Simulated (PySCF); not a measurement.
Telling isomers of C$_{9}$H$_{8}$F$_{2}$ apart by NMR

Method: geometry from GFN2-xTB, GIAO PBE0/pcSseg-1 shieldings, in PySCF 2.14 (single conformer, one averaged value for each set of equivalent atoms, non-relativistic Hamiltonian, no solvent).

References, each an isolated molecule treated in the same way: ¹H (31.72 ppm) and ¹³C (186.93 ppm) against TMS. Splittings of carbon signals by F and P are missing where no couplings were computed. Where no couplings were computed, multiplicities follow the n + 1 count of equivalent neighbours, and m marks all less simple cases (inequivalent or close neighbours, rings, F or P nearby). Shifts are as computed. Against solution values, carbons near 30 ppm lie about +3 ppm off and those near 130 ppm about +5 ppm. Of 1211 compounds with measured shifts, 218 miss one by over three times the rms of a fit or turn the order of signals round; such compounds aren't used in these exercises.

(1) Tabulate the signals of `C=Cc1cc(CF)ccc1F`, `FCC1=C/C=C\C=C/C(F)=C\1`, `CC1=C[C@@H]2C(F)=C(F)[C@@H]3[C@H]1[C@@H]32` and their relative energies.

(2) What is the quickest way to tell C=Cc1cc(CF)ccc1F from CC1=C[C@@H]2C(F)=C(F)[C@@H]3[C@H]1[C@@H]32?

(3) What is the quickest way to tell C=Cc1cc(CF)ccc1F from FCC1=C/C=C\C=C/C(F)=C\1?

(4) What is the quickest way to tell FCC1=C/C=C\C=C/C(F)=C\1 from CC1=C[C@@H]2C(F)=C(F)[C@@H]3[C@H]1[C@@H]32?

Results:

(1) 
```json
{"SMILES": "C=Cc1cc(CF)ccc1F", "carbon types": "3×C 4×CH 2×CH2", "δC": "168.9, 139.5, 135.6, 130.0, 129.8, 123.0, 122.2, 119.6, 86.4", "δH": "7.75 (m, 1H), 7.63 (m, 1H), 7.46 (m, 1H), 7.37 (m, 1H), 6.17 (m, 1H), 5.95 (m, 2H), 5.74 (m, 1H)", "E rel. (kcal/mol)": "0.0"}
{"SMILES": "FCC1=C/C=C\\C=C/C(F)=C\\1", "carbon types": "2×C 6×CH 1×CH2", "δC": "170.2, 148.1, 145.8, 143.6, 139.1, 133.4, 132.3, 113.6, 87.6", "δH": "6.47 (m, 1H), 6.42 (m, 1H), 6.30 (m, 1H), 6.17 (m, 1H), 5.97 (m, 1H), 5.54 (m, 1H), 5.05 (m, 2H)", "E rel. (kcal/mol)": "36.2"}
{"SMILES": "CC1=C[C@@H]2C(F)=C(F)[C@@H]3[C@H]1[C@@H]32", "carbon types": "3×C 5×CH 1×CH3", "δC": "155.9, 140.4, 139.2, 137.0, 50.9, 44.6, 42.3, 31.6, 18.9", "δH": "5.88 (m, 1H), 2.96 (m, 1H), 2.55 (m, 1H), 2.55 (m, 1H), 2.50 (m, 1H), 1.99 (s, 3H)", "E rel. (kcal/mol)": "35.5"}
```

Energies are electronic energies at PBE0/pcSseg-1 on these geometries, without zero-point or thermal terms, each for the one conformer computed, which needn't be the lowest.

(2) Both give the same number of carbon signals, but DEPT or the intensities differ. The first has a terminal =CH2 carbon at 119.6 ppm, the second an allylic sp3 CH at 50.9 ppm. Their most deshielded carbons lie at 168.9 and 155.9 ppm. In the proton spectra the most deshielded non-exchanging signals are 7.75 (m, 1H) and 5.88 (m, 1H).

(3) Both give the same number of carbon signals, but DEPT or the intensities differ. The first has a terminal =CH2 carbon at 119.6 ppm, the second an alkene CH at 148.1 ppm. Their most deshielded carbons lie at 168.9 and 170.2 ppm. In the proton spectra the most deshielded non-exchanging signals are 7.75 (m, 1H) and 6.47 (m, 1H).

(4) Both give the same number of carbon signals, but DEPT or the intensities differ. The first has an allylic sp3 CH2 bonded to F at 87.6 ppm, the second an allylic sp3 CH at 50.9 ppm. Their most deshielded carbons lie at 170.2 and 155.9 ppm. In the proton spectra the most deshielded non-exchanging signals are 6.47 (m, 1H) and 5.88 (m, 1H).

Cost: 3 timed runs behind this (PBE0/pcSseg-1 NMR shielding; inputs of 19 atoms) took 46 to 65 s of wall time each, on one thread of AMD EPYC 7R43 (where recorded). Some hosts were shared with other jobs.
